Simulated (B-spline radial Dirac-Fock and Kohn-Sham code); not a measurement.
Compton profile of Md⁷¹⁺

System: mendelevium as Md⁷¹⁺, configuration [Ar] 3d10 4s2.

Calculated with a B-spline atomic structure program, using the impulse approximation on configuration-average Dirac-Fock orbitals. pz is in atomic units of momentum; subshell profiles are per electron, for a selection of subshells; open shells are spread over both j values by their weights.

```
 pz   J total   J 3s1/2   J 3p1/2   J 3d5/2   J 4s1/2
  3    0.7353    0.0441    0.0285    0.0216    0.0572
  4    0.6991    0.0406    0.0283    0.0216    0.0437
  5    0.6630    0.0365    0.0281    0.0216    0.0315
  7    0.6010    0.0277    0.0269    0.0215    0.0161
 10    0.5277    0.0158    0.0234    0.0208    0.0116
 15    0.3921   0.00563    0.0145    0.0176   0.00795
 20    0.2664   0.00395   0.00678    0.0124   0.00241
 30    0.1277   0.00307   0.00136   0.00425   0.00128
 40   0.06641   0.00118   0.00106   0.00122  0.000608
 60   0.02309  0.000146  0.000689  0.000110  5.83e-05
100  0.006005  0.000101  0.000131  2.50e-06  3.51e-05
```

**Question.** What is the peak value J(0), and which subshell contributes most to it?

**Answer.** J(0) = 0.7964. The 4s1/2 subshell gives the largest part, 21 %.

Mean momentum ⟨p⟩ by subshell (a.u.): 1s1/2 135, 2s1/2 48.0, 2p1/2 61.7, 2p3/2 46.3, 3s1/2 23.9, 3p1/2 28.2, 3p3/2 23.8, 3d3/2 28.4, 3d5/2 27.2, 4s1/2 14.9.
